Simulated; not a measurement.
Geometry optimisation, DFT PBE, scalar-relativistic, plane waves, PAW.

Input file:

```yaml
crystal:
  lattice:
    - [7.53, 0.0, 0.0]
    - [-3.765, 6.521171, 0.0]
    - [0.0, 0.0, 12.0]
  atoms:
    - { symbol: B, position: [0.0, 0.0, 0.0833333] }
    - { symbol: "N", position: [0.2222222, 0.1111111, 0.0833333] }
    - { symbol: B, position: [0.0, 0.3333333, 0.0833333] }
    - { symbol: "N", position: [0.2222222, 0.4444444, 0.0833333] }
    - { symbol: B, position: [0.0, 0.6666667, 0.0833333] }
    - { symbol: "N", position: [0.2222222, 0.7777778, 0.0833333] }
    - { symbol: B, position: [0.3333333, 0.0, 0.0833333] }
    - { symbol: "N", position: [0.5555556, 0.1111111, 0.0833333] }
    - { symbol: B, position: [0.3333333, 0.3333333, 0.0833333] }
    - { symbol: "N", position: [0.5555556, 0.4444444, 0.0833333] }
    - { symbol: B, position: [0.3333333, 0.6666667, 0.0833333] }
    - { symbol: "N", position: [0.5555556, 0.7777778, 0.0833333] }
    - { symbol: B, position: [0.6666667, 0.0, 0.0833333] }
    - { symbol: "N", position: [0.8888889, 0.1111111, 0.0833333] }
    - { symbol: B, position: [0.6666667, 0.3333333, 0.0833333] }
    - { symbol: "N", position: [0.8888889, 0.4444444, 0.0833333] }
    - { symbol: B, position: [0.6666667, 0.6666667, 0.0833333] }
    - { symbol: "N", position: [0.8888889, 0.7777778, 0.0833333] }
    - { symbol: Cu, position: [0.4999063, 0.702255, 0.25], spin: 1.0 }
magnetization:
  spin_polarized: true
basis:
  ecutwfc: 420.0
kpoints:
  mp_grid: { grid: [2, 2, 1] }
hamiltonian:
  xc: pbe
scf:
  occupations: { method: fermi_dirac, width: 0.02 }
  lower_state_search: "off"
relax:
  f_tol: 0.03
  max_steps: 60
  adjacent_minimum: "off"
output:
  write_density: true
  write_potential: true
  elf: true
  volumetric_format: npy
```

Command:

```bash
$ dft run input.yaml --threads 2 --pin off --max-ram 5120MiB --backend cpu --events-out ev --progress --plain --runs-dir out
```

Question: Where does it end, and by what steps?

Answer: It converged. The force dipped under the threshold on the way, but the program's further checks kept it going. Limits of this set-up: coarse k mesh, slab without dipole correction. After 5 steps the energy has fallen by 0.133 eV; Cu19 moved furthest, 0.54 Å.

```tsv
step	energy less start (eV)	largest force component (eV/Å)	accepted
0	0.0000	0.869	yes
1	-0.0723	0.495	yes
2	-0.1079	0.208	yes
3	-0.1295	0.033	yes
4	-0.1324	0.016	yes
5	-0.1329	0.015	yes
```

```xyz
19
Lattice="7.5300 0.0000 0.0000 -3.7650 6.5212 0.0000 0.0000 0.0000 12.0000" Properties=species:S:1:pos:R:3
B -0.006 -0.025 0.977
N 1.248 0.699 0.969
B -1.263 2.148 0.975
N -0.008 2.870 0.978
B -2.517 4.320 0.975
N -1.264 5.047 0.977
B 2.502 -0.025 0.977
N 3.756 0.700 0.977
B 1.248 2.146 0.977
N 2.504 2.870 0.977
B -0.020 4.314 1.017
N 1.248 5.046 1.049
B 5.013 -0.011 1.014
N 6.270 0.700 0.978
B 3.759 2.148 0.975
N 5.013 2.872 0.975
B 2.516 4.314 1.015
N 3.760 5.047 0.977
Cu 1.247 5.045 3.239
```

Whether the end is a true minimum wasn't checked by a vibrational analysis.

Time of the run: 52 s on 2 threads of Intel(R) Xeon(R) Platinum 8488C (Sapphire Rapids), on a shared host, peak memory 1.1 GiB.
